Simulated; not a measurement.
C2H9BS, charge +1, doublet, geometry from GFN2-xTB (a state made from the parent by changing its charge; the spin is typed, not shown lowest); HF/STO-3G run with an electronic-structure code.

Input for the program:
Input:
```yaml
crystal:
  periodic: [false, false, false]
  atoms:
    - {symbol: B, position_ang: [1.53569750, 0.50339608, 0.90170953]}
    - {symbol: H, position_ang: [2.26947808, -0.31264101, 0.46345974]}
    - {symbol: H, position_ang: [1.51094577, 1.65675489, 0.64509008]}
    - {symbol: H, position_ang: [1.78075704, 0.49130582, 2.06693631]}
    - {symbol: C, position_ang: [-0.03545359, -1.43389707, -0.83959053]}
    - {symbol: S, position_ang: [-0.19296500, -0.11555288, 0.39172388]}
    - {symbol: C, position_ang: [-1.04395379, 1.16018410, -0.57121011]}
    - {symbol: H, position_ang: [0.50158706, -1.07170031, -1.71234854]}
    - {symbol: H, position_ang: [-1.02889360, -1.76764552, -1.12752643]}
    - {symbol: H, position_ang: [0.50488526, -2.26047565, -0.38660315]}
    - {symbol: H, position_ang: [-0.46821260, 1.40913193, -1.45880108]}
    - {symbol: H, position_ang: [-1.16034198, 2.03968365, 0.05592959]}
    - {symbol: H, position_ang: [-2.02480825, 0.78972950, -0.85746241]}
basis:
  gaussian:
    orbitals: STO-3G
hamiltonian:
  xc: hf
total_charge: 1
magnetization: {spin_polarized: true, initial_magnetization: 1}
```

Output, abridged:

```
Functional definition: HF
431 factors; integrals over basis functions are off by at most 4.4e-5 eV
mean field evaluation 1: about -13531.1146 eV, gradient 1.1e1 eV
mean field evaluation 2: about -13531.2653 eV, gradient 1.1e1 eV
mean field evaluation 4: about -13532.4715 eV, gradient 1.0e0 eV
mean field evaluation 8: about -13532.5213 eV, gradient 2.0e-1 eV
mean field evaluation 16: about -13532.1252 eV, gradient 1.9e0 eV
mean field evaluation 32: about -13525.0407 eV, gradient 2.4e1 eV
mean field evaluation 64: about -13532.5322 eV, gradient 2.8e-4 eV
mean field -13532.53217065 eV, -497.3113845917 hartree, gradient 3.8e-5 eV, S^2 0.764891; 1 other end points of the search recorded, 0 dependent functions left out
reference -13532.53217065 eV, -497.3113845917 hartree; 21, 20 occupied and 12, 13 virtual orbitals, 431 factors
Total energy: -13532.53217065 eV, -497.3113845917 hartree
```
